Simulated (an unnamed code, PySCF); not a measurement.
C2H6GeO, SMILES [GeH2]([OH])[CH]=C. Atoms are numbered in the order given.

```xyz
10

Ge     0.3107    -0.2541    -0.3812
O      1.7269    -0.2037     0.7076
C     -1.1062     0.9205     0.2270
C     -2.2409     0.4467     0.7502
H     -0.1684    -1.7099    -0.3034
H      0.7619     0.1378    -1.8067
H      2.1785     0.6462     0.6941
H     -0.9793     2.0069     0.1360
H     -2.4197    -0.6290     0.8641
H     -3.0470     1.1068     1.0908
```

Coordinates come from a PBE0-D3(BJ)/def2-SVP optimisation. Other conformers were not sampled.

Vertical ionisation energy (IE) and electron affinity (EA) in eV. Rows of orbital energies are one-electron estimates. Where ΔSCF, EOM or ADC give a negative EA the extra electron is unbound and the value depends on the basis.

```csv
level,IE,EA
"−ε(HOMO), −ε(LUMO), ωB97X/def2-TZVP (PySCF)",10.51,-1.47
"−ε(HOMO), −ε(LUMO), PBE/def2-TZVP (PySCF)",6.60,1.66
"ΔSCF, PBE0/def2-SVPD (unnamed code), final states of multiplicity 2 and 2",10.19,-0.91
"ΔSCF, PBE/def2-SVPD (unnamed code), final states of multiplicity 2 and 2",9.81,-0.72
```

Q: What vertical singlet–triplet gap does ΔSCF give with PBE0/def2-SVPD (unnamed code) and with PBE/def2-SVPD (unnamed code)? (An estimate is asked for; the answer gives what the named calculation found.)

A: 4.15 and 4.31 eV (triplet above singlet where positive).
